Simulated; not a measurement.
Charge is removed step by step from the 5p down level of W+, starting from [Kr] 4d10 4f14 5s2 5p(up 3, down 3) 5d4 6s1. All-electron calculation, scalar-relativistic Kohn-Sham, PBE, spin-polarised, spherical densities, point nucleus; open shells are filled with parallel spins first (spin-orbit coupling, left out, can overturn this in heavy ions). Program: a radial shooting solver on a logarithmic mesh with Libxc functionals. At the starting occupation the eigenvalue is -49.104 eV. Estimate the energy to remove one whole electron from this level, the eigenvalue at the end, and how far E(n) bends from a straight line.

Answer. Delta-SCF 55.192 eV; final eigenvalue -61.654 eV; the deviation from the straight line is -1.570 eV at 0.5 electron removed, the largest on the grid computed. Slater's transition state (half an electron removed) gives 55.179 eV. Integrating minus the eigenvalue over the occupation (Janak's theorem) gives 55.245 eV. In this scalar-relativistic scheme the density is built from large components alone, so the theorem holds only approximately. The mean slope of the eigenvalue, de/dn, is 12.6 eV per electron.

Timing: 5 timed runs behind this took 0.34 to 0.35 s of wall time each (median 0.34 s), on one thread (processor not recorded).
